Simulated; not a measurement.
Molecule: C3H8BS (charge 0, doublet). It need not be the lowest isomer of its formula. SMILES: [CH2]B(C)SC
Structure (B3LYP-D3(BJ)/def2-TZVP minimum search):
```xyz
13

C     -1.9890     1.0266    -0.1437
B     -0.8580     0.0245     0.0051
C     -1.0725    -1.5150     0.2542
S      0.7862     0.7587    -0.1299
C      1.9511    -0.6229     0.0794
H     -1.8317     2.0865    -0.3154
H     -3.0329     0.7345    -0.0859
H     -2.1294    -1.7814     0.3081
H     -0.6187    -2.1184    -0.5384
H     -0.6006    -1.8418     1.1863
H      2.9573    -0.2166     0.0037
H      1.8239    -1.0872     1.0553
H      1.8055    -1.3687    -0.6996
```
Charge 0, spin multiplicity 2.

Computed values are from the program. Cores are frozen in the correlated levels unless marked. UHF or UKS for open shells. No spin-orbit coupling. No relativistic terms. Basis-set limits of correlation are two-point, X^-3; Hartree-Fock from the larger set.

Problem. What is the T1 diagnostic at CCSD/cc-pV(Q+d)Z?

Solution. 0.016.

Problem. What is the atomisation energy De at CCSD(T)/CBS(cc-pV(T+d)Z,cc-pV(Q+d)Z)?

Solution. 1174.8 kcal/mol.

Problem. What is the total energy at CCSD(T)/CBS(cc-pV(T+d)Z,cc-pV(Q+d)Z)?

Solution. -541.5176 Eh.

Problem. What is the dipole moment at CCSD(T)/aug-cc-pV(D+d)Z?

Solution. 1.20 D.
